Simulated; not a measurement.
(Me)3Zr-NH-SiH3 (C₃H₁₃NSiZr). The state is a singlet with charge 0. Geometry PBE-D4/def2-SVP, basis def2-TZVP.

```json
{"run": "A", "HOMO (eV)": "-6.21", "LUMO (eV)": "-1.66"}
{"run": "B", "HOMO (eV)": "-7.41", "LUMO (eV)": "-0.77"}
{"run": "C", "HOMO (eV)": "-5.94", "LUMO (eV)": "-1.93"}
{"run": "D", "HOMO (eV)": "-10.37", "LUMO (eV)": "1.70"}
{"run": "E", "HOMO (eV)": "-7.23", "LUMO (eV)": "-0.93"}
```

In the def2 sets Zr takes a core potential; there is no spin–orbit coupling.

The runs used HF, PBE, PBE0, r2SCAN, r2SCAN0. Estimate which is which.

A r2SCAN (0 % exact exchange); B r2SCAN0 (25 % exact exchange); C PBE (0 % exact exchange); D HF (100 % exact exchange); E PBE0 (25 % exact exchange). Exact exchange lowers occupied and raises empty levels; among semilocal functionals meta-GGAs tend to open the gap a little, and such runs are hard to tell apart. The gap grows from 4.01 eV (PBE) to 12.07 eV (HF).

Run times: 5 timed runs behind this (inputs of 19 atoms) took 1.8 to 4.2 s of wall time each (median 3 s), on 4 threads of Intel Xeon 6975P-C. For example: PBE-D4/def2-TZVP single point, 2.5 s. The hosts were shared, and the program was a development build.
